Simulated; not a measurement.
Input:

Input:
```yaml
crystal:
  periodic: [false, false, false]
  atoms:
    - {symbol: Si, position_ang: [-0.37602088, 0.42388213, 1.20625302]}
    - {symbol: Br, position_ang: [0.94016301, -0.93238406, -0.36411320]}
    - {symbol: Cl, position_ang: [-1.62596546, 1.57053485, -0.24374003]}
basis:
  gaussian:
    orbitals: def2-TZVPD
hamiltonian:
  xc: {name: B2PLYP}
total_charge: -1
magnetization: {spin_polarized: true, initial_magnetization: 1}
correlation: {electrons: outside_noble_gas}
```

Problem. What final total energy does it print?

Solution. -3323.31813 Eh (B2PLYP/def2-TZVPD). The basis has 146 functions.
